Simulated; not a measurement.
Input:

Input:
```yaml
crystal:
  periodic: [false, false, false]
  atoms:
    - {symbol: W, position_ang: [0.01718860, 0.00631771, 0.00349031]}
    - {symbol: H, position_ang: [0.70825666, 1.29363694, -0.90529269]}
    - {symbol: H, position_ang: [-1.28020020, 0.72087477, 0.82458585]}
    - {symbol: H, position_ang: [0.99179209, -0.66878051, 1.25050388]}
    - {symbol: H, position_ang: [-1.53056825, -0.56256353, -0.31079656]}
    - {symbol: H, position_ang: [-0.16123676, -1.25067791, -1.11728344]}
basis:
  gaussian:
    orbitals: def2-SVPD
total_charge: 1
magnetization: {spin_polarized: false}
correlation: {method: ccsd_t, electrons: outside_noble_gas}
```

### Question
Which total energy does the run end on?

### Answer
-69.08776 Eh (CCSD(T)/def2-SVPD). The basis has 75 functions.

This state (charge 1, singlet) is run at the relaxed geometry of the species with charge 0 and multiplicity 2.
